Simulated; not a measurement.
The ytterbium ion Yb3+, configuration [Xe] 4f13 (the NIST ground configuration).

All-electron calculation, Dirac Kohn-Sham, PBE, spin-unpolarised, spherical densities, finite nucleus; open shells fill j = l - 1/2 first; Fermi nuclear charge, rms radius 5.3108 fm. Program: a radial shooting solver on a logarithmic mesh with Libxc functionals.

Energy parts (hartree):
total: -14072.6416
kinetic: 15629.7415
electron-nucleus: -34861.9584
Hartree: 5453.1565
exchange-correlation: -293.5813

Orbitals (lengths in bohr, moments of r in powers of bohr; <r^-3> diverges for s and p1/2):
orbital  occ.  eigenvalue (hartree)       <r^4>      <r^2>  <r^-3>      <r>
1s1/2       2             -2248.446   7.560e-07  0.0005300       -  0.01966
2s1/2       2             -381.7581   0.0001157   0.008153       -  0.08276
2p1/2       2             -364.2278  0.00007039   0.005860       -  0.06872
2p3/2       4             -325.7528  0.00009811   0.007072   13470  0.07622
3s1/2       2             -87.02317    0.004345    0.05360       -   0.2163
3p1/2       2             -79.27693    0.003876    0.04945       -   0.2061
3p3/2       4             -71.11123    0.004960    0.05620    2975   0.2201
3d3/2       4             -57.91184    0.003444    0.04402   509.3   0.1935
3d5/2       6             -56.12797    0.003715    0.04588   441.3   0.1978
4s1/2       2             -18.12384      0.1051     0.2686       -   0.4875
4p1/2       2             -14.98657      0.1170     0.2794       -   0.4952
4p3/2       4             -13.13444      0.1503     0.3167   675.0   0.5274
4d3/2       4              -7.97023      0.2048     0.3542   99.57   0.5522
4d5/2       6              -7.63225      0.2223     0.3688   84.63   0.5635
4f5/2       6              -1.34811       1.297     0.6874   13.37   0.7253
4f7/2       7              -1.29678       1.426     0.7162   12.74   0.7391
5s1/2       2              -3.14513       3.718      1.585       -    1.187
5p1/2       2              -2.27154       6.015      1.979       -    1.321
5p3/2       4              -2.02706       8.053      2.289   87.63    1.422
5d3/2       0              -0.93262       37.79      4.752   6.291    2.027
5d5/2       0              -0.91179       40.99      4.958   5.286    2.072
6s1/2       0              -0.89027       122.6      9.300       -    2.890
6p1/2       0              -0.69050       219.6      12.40       -    3.333
6p3/2       0              -0.65049       268.8      13.74   14.92    3.508

The highest occupied level is 4f7/2 at -35.287 eV. The electron density at the nucleus is 1.027e+06 e/bohr^3. The density falls to 0.001 e/bohr^3 at r = 3.09 bohr.

Run time: the calculation behind this needed 0.2 s of wall time on one thread (processor not recorded).
